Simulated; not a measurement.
La I, 57 electrons, occupied as [Xe] 5d1 6s2.

All-electron calculation, non-relativistic Kohn-Sham, BLYP, spin-unpolarised, spherical densities, point nucleus; relativity is left out, which matters for an element this heavy. Program: a radial shooting solver on a logarithmic mesh with Libxc functionals.

Energy parts (eV):
| part | energy |
|---|---|
| total | -223786.08 |
| kinetic | 223720.49 |
| electron-nucleus | -529634.15 |
| Hartree | 87493.14 |
| exchange-correlation | -5365.56 |

Orbitals (lengths in bohr, moments of r in powers of bohr; <r^-3> diverges for s and p1/2; r(max) is where P^2 peaks):
1s: occ. 2; eigenvalue (eV) -36929.22; <1/r> 56.47; r(max) 0.01766
2s: occ. 2; eigenvalue (eV) -5714.671; <1/r> 13.02; r(max) 0.09721
2p: occ. 6; eigenvalue (eV) -5399.294; <1/r> 13.04; <r^-3> 6179; r(max) 0.07586
3s: occ. 2; eigenvalue (eV) -1221.481; <1/r> 4.815; r(max) 0.2744
3p: occ. 6; eigenvalue (eV) -1085.822; <1/r> 4.746; <r^-3> 1198; r(max) 0.2612
3d: occ. 10; eigenvalue (eV) -833.0806; <1/r> 4.626; <r^-3> 198.8; r(max) 0.2110
4s: occ. 2; eigenvalue (eV) -245.1761; <1/r> 2.029; r(max) 0.6361
4p: occ. 6; eigenvalue (eV) -195.0367; <1/r> 1.936; <r^-3> 255.3; r(max) 0.6473
4d: occ. 10; eigenvalue (eV) -107.3972; <1/r> 1.729; <r^-3> 34.89; r(max) 0.6699
5s: occ. 2; eigenvalue (eV) -35.7038; <1/r> 0.8094; r(max) 1.469
5p: occ. 6; eigenvalue (eV) -22.0941; <1/r> 0.7150; <r^-3> 37.89; r(max) 1.606
5d: occ. 1; eigenvalue (eV) -3.5260; <1/r> 0.4594; <r^-3> 2.431; r(max) 2.168
6s: occ. 2; eigenvalue (eV) -3.3119; <1/r> 0.2730; r(max) 3.941

The highest occupied level is 6s at -3.312 eV. The density falls to 0.001 e/bohr^3 at r = 5.53 bohr. The electron density at the nucleus is 1.312e+05 e/bohr^3. Virial ratio -V/T = 2.00029.

Run time: the calculation behind this took 0.1 s of wall time on one thread (processor not recorded).
